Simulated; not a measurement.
CH$_{6}$InNS, singlet: a relaxation.

in.yaml

```yaml
crystal:
  periodic: [false, false, false]
  atoms:
    - {symbol: In, position_ang: [-0.640353, 0.091946, 0.027517]}
    - {symbol: N, position_ang: [0.645206, -0.568965, -1.604490]}
    - {symbol: S, position_ang: [-2.200096, -0.196290, -1.656877]}
    - {symbol: H, position_ang: [-0.738744, -0.532599, -2.118709]}
    - {symbol: C, position_ang: [0.035730, 0.585419, 1.979472]}
    - {symbol: H, position_ang: [1.314779, 0.076550, -2.010665]}
    - {symbol: H, position_ang: [1.100690, -1.474210, -1.548963]}
    - {symbol: H, position_ang: [-0.802298, 0.643422, 2.672085]}
    - {symbol: H, position_ang: [0.544210, 1.549661, 1.945211]}
    - {symbol: H, position_ang: [0.740976, -0.174934, 2.315419]}
basis:
  gaussian: {orbitals: def2-SVP}
hamiltonian: {xc: r2scan, dispersion: d4}
relax: {f_tol: 0.03, max_steps: 60, escape_saddle: true}
```

Run by:

```bash
dft run in.yaml --threads 4 --pin off --events-out ev --progress --plain --max-ram 9574MiB
```

What the program printed:

```
Error: invalid value for `relax.escape_saddle`: a Gaussian basis doesn't support `true`; leave it out, and run phonons on the result
```

Hardware: 4 CPU threads of an Arm Neoverse V1, shared host. Wall time about 0.05 s.


The program refused the input.